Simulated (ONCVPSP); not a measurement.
How hard is this Sm (Z = 62) ONCV potential?

| Item | Value |
| --- | --- |
| Element | samarium (Sm) |
| Generator | ONCVPSP 4.0.1 |
| Type | optimised norm-conserving Vanderbilt (ONCV) |
| Functional | PBE |
| Relativity | scalar-relativistic |
| Frozen core | [Kr] 4d10 4f5 |
| Valence charge | 11 |
| Reference configuration | 5s2 5p6 5d1 6s2 |
| Partial waves | 5s+6s: rc 2.05 bohr, ncon 4, nbas 8, qcut 6.6 1/bohr, 2 projectors; 5p: rc 2.40 bohr, ncon 4, nbas 8, qcut 6.2 1/bohr, 2 projectors, debl 3.9 Ha; 5d: rc 2.65 bohr, ncon 4, nbas 8, qcut 4 1/bohr, 2 projectors, debl 1.8 Ha |
| Local potential | polynomial inside 1.35 bohr (lpopt 5, dvloc0 -1 Ha) |
| Core correction | Teter function, fcfact 5.75, rcfact 1.05 |

Problem. For each optimised wave give the share of its norm inside rc, the residual kinetic energy above qcut (Ha) and the cutoffs (Ha) for errors of 10, 1, 0.1 and 0.01 mHa per electron.

Solution.

```
         wave  norm inside rc  residual KE  10 mHa  1 mHa  0.1 mHa  0.01 mHa
           5s           0.916      2.6e-07    10.9   14.3     16.8      18.9
           6s           0.048      2.2e-07     8.3   12.7     15.8      18.5
           5p           0.907      6.5e-08     4.8    7.3     12.7      15.3
p projector 2           0.161      9.9e-06     6.8   13.3     16.7      20.3
           5d           0.528      1.9e-04     5.1    6.8     10.0      29.9
d projector 2           0.202      2.8e-03     6.7    9.3     21.2      39.2
```

The occupied waves need 14 Ha and 17 Ha for 1 and 0.1 mHa. Note: no bound ghost flagged; GHOST(+) flagged for s at 15.4 eV, p at 161.3 eV, d at 345.5 eV.

Time and hardware: the ONCVPSP run behind this took 6.4 s on one thread (processor not recorded).
